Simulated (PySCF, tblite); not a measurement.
Isomers of C5H11ClOSi. Computed with GFN2-xTB (tblite): harmonic, unscaled wavenumbers at the GFN2-xTB geometry, gas phase. Errors from tens to a few hundred cm⁻¹ against measured bands are possible. Modes of hydrogen on silicon can be 10 to 20 % off. One conformer each.

Electronic energies: PBE0/pcSseg-1 single points on the GFN2-xTB geometries (PySCF, gas phase).

```json
{"SMILES": "CO[C@@H]1[C@@H]([SiH3])[C@@H]1CCl", "electronic energy, lowest = 0 (kcal/mol)": "28.3"}
{"SMILES": "C=C[SiH2][C@](C)(Cl)CO", "electronic energy, lowest = 0 (kcal/mol)": "13.8"}
{"SMILES": "CC(=O)C[C@@](C)([SiH3])Cl", "electronic energy, lowest = 0 (kcal/mol)": "0.0"}
```

Q: How do GFN2-xTB zero-point energies change the relative energies?

A: 
```tsv
SMILES	ZPE (kcal/mol)	of it from modes above 1550 cm⁻¹	electronic (kcal/mol)	with ZPE, lowest = 0 (kcal/mol)	lowest mode (cm⁻¹)	rings
CC(=O)C[C@@](C)([SiH3])Cl	90.4	46.6	0.0	0.0	55	0
C=C[SiH2][C@](C)(Cl)CO	90.7	48.3	13.8	14.2	21	0
CO[C@@H]1[C@@H]([SiH3])[C@@H]1CCl	90.1	43.8	28.3	28.1	47	1
```

The zero-point energies span 0.6 kcal/mol, from `CO[C@@H]1[C@@H]([SiH3])[C@@H]1CCl` to `C=C[SiH2][C@](C)(Cl)CO`. The order is unchanged.

Q: And how do the electronic energies of GFN2-xTB itself compare?

A: `CC(=O)C[C@@](C)([SiH3])Cl` 0.0; `C=C[SiH2][C@](C)(Cl)CO` 32.1; `CO[C@@H]1[C@@H]([SiH3])[C@@H]1CCl` 20.1 kcal/mol, lowest = 0. Against the energies above, taken from the same isomer `CC(=O)C[C@@](C)([SiH3])Cl`, the largest difference is 18.3 kcal/mol.

Wall-clock times with 19 atoms in the input: PBE0/pcSseg-1 NMR shielding in PySCF (3 runs), 31 to 74 s each. They ran on one thread of various Arm Neoverse processors. The times give a sense of scale. The hosts were shared with other jobs.
